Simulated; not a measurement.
Isomers of C₂H₆GeOSi, relaxed with PBE0-D4/def2-TZVP; electronic energies, one conformer each and not always the lowest. Functionals use def2-TZVPP; CBS adds triple-zeta CCSD(T) − MP2 to the MP2 limit of def2-TZVPP and def2-QZVPP.

Outer-core shells of Ge are correlated without core-valence functions. Scalar relativity is left out up to krypton. Spin–orbit coupling is left out.

Problem. Order them by energy at frozen-core CCSD(T)/CBS, lowest first. (Best estimate.)
A. `O[SiH2]C#[C][GeH3]`
B. `[SiH3]C#C[O][GeH3]`
C. `[OH][GeH2][C]#C[SiH3]`
D. `C#C[O][GeH2][SiH3]`

Solution. A (0.0 kcal/mol), C (16.3 kcal/mol), B (39.0 kcal/mol), D (46.1 kcal/mol).

Problem. How do PBE0-D4, B2PLYP, r2SCAN-D4, B3LYP place them (kcal/mol, against `O[SiH2]C#[C][GeH3]`)? (Best estimate.)

Solution. Computed: 
```json
{"isomer": "`[OH][GeH2][C]#C[SiH3]`", "PBE0-D4": "15.8", "B2PLYP": "15.8", "r2SCAN-D4": "16.2", "B3LYP": "16.0"}
{"isomer": "`C#C[O][GeH2][SiH3]`", "PBE0-D4": "38.8", "B2PLYP": "44.5", "r2SCAN-D4": "41.2", "B3LYP": "41.8"}
{"isomer": "`[SiH3]C#C[O][GeH3]`", "PBE0-D4": "33.0", "B2PLYP": "35.7", "r2SCAN-D4": "33.7", "B3LYP": "33.5"}
```

B3LYP here is the variant with VWN-RPA as its local correlation; programs differ in this.

Wall-clock times of runs on species here (11 atoms): PBE0-D4/def2-TZVPP single point (4 runs), 2 to 4.6 s each; CCSD(T)/def2-TZVPP single point (4 runs), 1.8 to 5.3 min each. They ran on 4 threads of various AMD EPYC, Arm Neoverse and Intel Xeon processors. The hosts were shared, and the program was a development build.
